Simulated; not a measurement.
`CNB[SiH2]C` + H–F → `CNBF` + `C[SiH3]` at 500 K and 1 bar (cleavage of the B–Si bond).

Isolated molecules relaxed with PBE0-D4/def2-TZVP; ΔE leaves out vibrations. CCSD(T)/CBS is the MP2 limit (def2-TZVPP, def2-QZVPP) plus CCSD(T) − MP2 in def2-TZVPP, frozen cores. This one scheme is used for every species. One conformer a species, not always the lowest.

| species | CCSD(T)/CBS energy (Eh) | H − E (kJ/mol) | S (J/(mol·K)) |
| --- | --- | --- | --- |
| `CNB[SiH2]C` | -450.73366 | 377.1 | 446.7 |
| H–F | -100.39570 | 39.4 | 188.7 |
| `CNBF` | -220.44549 | 220.6 | 337.0 |
| `C[SiH3]` | -330.73916 | 189.7 | 296.8 |

H − E and S are ideal-gas, rigid-rotor, harmonic terms from PBE0-D4/def2-TZVP, for one conformer and one mirror image of each species. 1 Eh = 2625.50 kJ/mol, R = 8.31446 J/(mol·K).

Task: By hand: ΔE, ΔH, ΔS and ΔG.

Result: ΔE = (-220.44549) + (-330.73916) − (-450.73366) − (-100.39570) = -0.05529 Eh = -145.2 kJ/mol. Δ(H − E) = 220.6 + 189.7 − 377.1 − 39.4 = -6.2, so ΔH = -151.4 kJ/mol. ΔS = 337.0 + 296.8 − 446.7 − 188.7 = -1.6 J/(mol·K). ΔG = -151.4 − 500 × (-1.6)/1000 = -150.6 kJ/mol.

Task: By hand: the equilibrium constant, and the temperature at which ΔG would vanish if ΔH and ΔS stayed fixed.

Result: log₁₀ K = −ΔG/(RT ln 10) = 15.7. ΔG = 0 at ΔH/ΔS = 94625 K, far beyond where these terms or the molecules hold.

The number of gas molecules stays the same, so ΔS is small and ΔH decides. A doubt of 5 kJ/mol in ΔE shifts log₁₀ K by 0.5 here. Other conformers and mirror images would add mixing entropy, several J/(mol·K) or more a flexible species. These are equilibria of isolated gas molecules and say nothing of rates. Largest T1 diagnostic: 0.013 (customary marks: 0.02 for closed shells, 0.045 for open ones).

Wall-clock times of runs on species here (2 to 15 atoms): PBE0-D4/def2-TZVPP single point (4 runs), 0.15 to 2.7 s each on 2 to 4 threads; CCSD(T)/def2-QZVPP single point (2 runs), 0.75 to 10 s each on 2 threads, plus one NVIDIA H100 GPU for one of the runs; PBE0-D4/def2-TZVP relaxation (4 runs), 0.76 to 21 s each on 2 to 4 threads; PBE0-D4/def2-TZVP vibrational analysis (4 runs), 1.2 s to 2.9 min each on 2 to 4 threads. They ran on various AMD EPYC, Arm Neoverse and Intel Xeon processors (where recorded). Some hosts and some GPUs were shared, and the program was a development build.
